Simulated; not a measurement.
An input meant for Hg2TeF2 (charge 0, singlet).

```yaml
crystal:
  periodic: [false, false, false]
  atoms:
    - {symbol: Hg, position_ang: [1.434055, -0.661344, -0.989753]}
    - {symbol: Hg, position_ang: [-1.376032, 0.374392, 1.200815]}
    - {symbol: Te, position_ang: [0.325709, -1.601501, 1.175636]}
    - {symbol: F, position_ang: [2.278646, 0.033020, -2.618694]}
    - {symbol: F, position_ang: [-2.662378, 1.855433, 1.231995]}
basis:
  gaussian: {orbitals: def2-mTZVPP, fitting: {mean_field: def2-universal-jkfit}}
magnetization: {spin_polarized: true, initial_magnetization: 4}
hamiltonian: {xc: {name: wB97X-V}}
output: {forces: true}
```

```sh
$ dft run in.yaml --threads 4 --pin off --events-out ev --progress --plain --max-ram 3916MiB
```

It prints (some lines left out):

```
Functional definition: wB97X-V
866 factors; integrals over basis functions are off by at most 1.6e0 eV
866 factors; integrals over basis functions are off by at most 3.6e-6 eV
mean field evaluation 1: about -21064.5214 eV, gradient 4.4e1 eV
mean field evaluation 2: about -21011.5147 eV, gradient 1.2e2 eV
mean field evaluation 4: about -21071.9857 eV, gradient 4.7e0 eV
mean field evaluation 8: about -21072.0961 eV, gradient 1.6e-1 eV
mean field evaluation 16: about -21072.0982 eV, gradient 1.7e-3 eV
mean field evaluation 32: about -21072.0982 eV, gradient 2.1e-5 eV
mean field -21072.09822997 eV, -774.3853267702 hartree, gradient 9.7e-6 eV, S^2 6.013136; 4 other end points of the search recorded, 0 dependent functions left out
reference -21072.09822785 eV, -774.3853266922 hartree; 43, 39 occupied and 113, 117 virtual orbitals, 866 factors
Total energy: -21072.09822785 eV, -774.3853266922 hartree
Atom 0 at     1.434055    -0.661344    -0.989753 Å, force     1.037652    -0.012253    -1.165778 eV/Å
Atom 1 at    -1.376032     0.374392     1.200815 Å, force    -1.203804     0.812002     0.582883 eV/Å
Atom 2 at     0.325709    -1.601501     1.175636 Å, force     0.790209    -3.879009     2.845960 eV/Å
Atom 3 at     2.278646     0.033020    -2.618694 Å, force     1.038757     1.040897    -2.183871 eV/Å
Atom 4 at    -2.662378     1.855433     1.231995 Å, force    -1.662813     2.038363    -0.079193 eV/Å
Dipole moment:     0.232289    -1.143176     0.839427 e Å
```

In this input the spin is set far too high (4 unpaired electrons typed, 0 in the singlet as meant). The run converged. The result belongs to that input, not to the species as meant.

In the def2 sets Hg, Te take a core potential; there is no spin–orbit coupling.

Cost: the calculation behind this (5 atoms in its input) took 47 s of wall time on 4 threads of Arm Neoverse N1. The host was shared, so the time is rough. The program was a development build.
